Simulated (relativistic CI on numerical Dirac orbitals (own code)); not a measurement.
Energy levels of Bk3+

These numbers are calculated, not measured: Dirac-Coulomb-Breit CI, orbitals from a KLI potential per configuration, a model potential for QED, valence Slater integrals scaled by 0.75 (own radial code, finite nucleus).

CI space (outside the closed core [Rn]): 5f⁸.

The lowest level is 5f⁸ ⁷F6, with 69 % of that term; Hund's rules for 5f⁸ give ⁷F with J = 6, in agreement.

```csv
No.,Configuration,Term,J,E (eV),%,Lifetime (s),jj configuration (%)
1,5f⁸,⁷F,6,0.0000,69,,5f5/2^5 5f7/2^3 (39)
2,5f⁸,⁷F,4,0.4857,43,1.10e+05,5f7/2^2 (45)
3,5f⁸,⁷F,5,0.6205,79,1.89e-01,5f5/2^5 5f7/2^3 (51)
4,5f⁸,⁷F,3,0.9228,66,2.97e-01,5f5/2^5 5f7/2^3 (55)
5,5f⁸,⁷F,2,0.9527,56,6.61e+02,5f5/2^4 5f7/2^4 (36)
6,5f⁸,⁷F,1,1.1733,69,1.26e+00,5f5/2^5 5f7/2^3 (46)
7,5f⁸,⁷F,0,1.1940,66,8.81e+02,5f5/2^4 5f7/2^4 (46)
8,5f⁸,³H,6,1.7085,20,3.31e-02,5f7/2^2 (55)
9,5f⁸,⁷F,4,1.8444,47,2.44e-02,5f5/2^4 5f7/2^4 (44)
10,5f⁸,⁵L,10,2.2155,63,,5f5/2^5 5f7/2^3 (75)
11,5f⁸,⁵D,4,2.2233,27,3.25e-02,5f5/2^5 5f7/2^3 (52)
12,5f⁸,⁵H,7,2.3283,23,1.69e-01,5f5/2^5 5f7/2^3 (88)
13,5f⁸,⁵H,5,2.4163,31,3.37e-02,5f5/2^5 5f7/2^3 (67)
14,5f⁸,³P,2,2.4675,38,1.73e-02,5f7/2^2 (36)
15,5f⁸,⁵L,8,2.5568,39,6.45e+00,5f5/2^5 5f7/2^3 (70)
16,5f⁸,⁵G,3,2.5624,41,4.49e-02,5f5/2^5 5f7/2^3 (65)
17,5f⁸,⁵L,9,2.6042,62,1.15e+00,5f5/2^5 5f7/2^3 (50)
18,5f⁸,⁵L,6,2.6637,34,3.40e-02,5f5/2^4 5f7/2^4 (49)
19,5f⁸,⁵G,2,2.7807,66,7.38e-02,5f5/2^5 5f7/2^3 (51)
20,5f⁸,⁵F,5,2.9433,30,2.43e-02,5f5/2^5 5f7/2^3 (81)
21,5f⁸,³H,6,2.9854,25,4.94e-02,5f5/2^5 5f7/2^3 (57)
22,5f⁸,³P,0,3.0400,38,1.52e-02,5f5/2^5 5f7/2^3 (37)
23,5f⁸,⁵L,7,3.0430,35,1.27e-01,5f5/2^4 5f7/2^4 (69)
24,5f⁸,⁵D,3,3.1365,40,2.15e-02,5f5/2^5 5f7/2^3 (37)
25,5f⁸,⁵F,4,3.1700,36,8.46e-02,5f5/2^4 5f7/2^4 (51)
26,5f⁸,³H,5,3.1707,24,3.02e-02,5f5/2^5 5f7/2^3 (61)
27,5f⁸,³I,7,3.2701,28,,5f5/2^4 5f7/2^4 (47)
28,5f⁸,⁵I,8,3.3681,44,,5f5/2^4 5f7/2^4 (71)
29,5f⁸,⁵I,4,3.4430,37,,5f5/2^4 5f7/2^4 (54)
30,5f⁸,⁵D,2,3.4592,29,,5f5/2^5 5f7/2^3 (58)
31,5f⁸,⁵F,1,3.4997,41,,5f5/2^5 5f7/2^3 (45)
32,5f⁸,⁵H,4,3.5589,34,,5f5/2^4 5f7/2^4 (50)
33,5f⁸,³O,10,3.5790,32,,5f5/2^4 5f7/2^4 (73)
34,5f⁸,⁵G,6,3.5874,47,,5f5/2^4 5f7/2^4 (50)
35,5f⁸,⁵K,9,3.6213,43,,5f5/2^4 5f7/2^4 (53)
36,5f⁸,⁵F,2,3.6276,30,,5f5/2^4 5f7/2^4 (50)
37,5f⁸,⁵D,3,3.6293,54,,5f5/2^3 5f7/2^5 (45)
38,5f⁸,⁵K,8,3.6893,49,,5f5/2^5 5f7/2^3 (52)
39,5f⁸,⁵K,5,3.6931,25,,5f5/2^4 5f7/2^4 (72)
40,5f⁸,⁵H,6,3.7168,38,,5f5/2^4 5f7/2^4 (59)
41,5f⁸,⁵H,3,3.7269,53,,5f5/2^4 5f7/2^4 (63)
42,5f⁸,⁵G,5,3.7804,27,,5f5/2^4 5f7/2^4 (46)
43,5f⁸,⁵D,3,3.8055,27,,5f5/2^5 5f7/2^3 (44)
44,5f⁸,⁵F,1,3.9312,29,,5f5/2^3 5f7/2^5 (48)
45,5f⁸,⁵D,4,3.9568,23,,5f5/2^4 5f7/2^4 (57)
```

Energies count from the lowest computed level; lifetimes are radiative, by E1, M1, E2, M2 decay to levels of this space only; some are left blank where a channel outside the calculation adds to the decay or the decay crosses a small, uncertain gap. Filled j subshells are mostly left out of the jj labels.

The mean weight of the leading LS term, summed over parents, in these 45 levels is 41 %, and that of the leading jj configuration (from the same eigenvectors) 54 %, so jj coupling describes them better and the LS labels are nominal.

One configuration and one scale for all Slater integrals: terms of lower spin can come out thousands of cm⁻¹ low, and their order can be wrong.

LS names give the leading component of a level, which can be under half, so a name can repeat, a term be missing and a line seem to break the LS rules.

Run time: the run behind this took 0.78 s (wall time) on one thread (processor not recorded).
